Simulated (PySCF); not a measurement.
# How methods differ on the ionisation energy of Hs⁸³⁺

Hs⁸³⁺ [Ar] 3d7 (4F) → Hs⁸⁴⁺ [Ar] 3d6 (5D), as a difference of total energies. Computed with PySCF 2.14 in an uncontracted even-tempered set (16 s from 31 bohr⁻², ratio 2.5; 10 p from 40 bohr⁻², ratio 2.5; 7 d from 40 bohr⁻², ratio 2.5; 4 f from 150 bohr⁻², ratio 2.7; 3 g from 230 bohr⁻², ratio 2.7), with the non-relativistic Hamiltonian (point nucleus). Correlated levels: outer shells: [Ne] frozen; virtual orbitals above 40 to 60 times the deepest correlated orbital energy dropped. The calculations carry no spin-orbit coupling.

| method | ionisation energy (eV) |
| --- | --- |
| UHF | 11830.9 |
| LDA | 11827.7 |
| PBE | 11830.1 |
| PBE0 | 11830.9 |
| r2SCAN | 11834.0 |
| MN15 | 11806.7 |
| r2SCAN0 | 11833.7 |
| MP2 (outer shells) | 11831.7 |
| SCS-MP2 (outer shells) | 11832.1 |

Spin-orbit coupling is strong in these open shells (close to jj coupling). The scalar numbers leave it out and a first-order estimate fails, so it can dominate the gap to the real levels.

All relativistic terms are absent from these numbers, so their closeness to the reference says little about the methods.

For comparison: 11830 ± 190 eV (theoretical estimate listed by NIST; NIST Atomic Spectra Database, ionization energies).
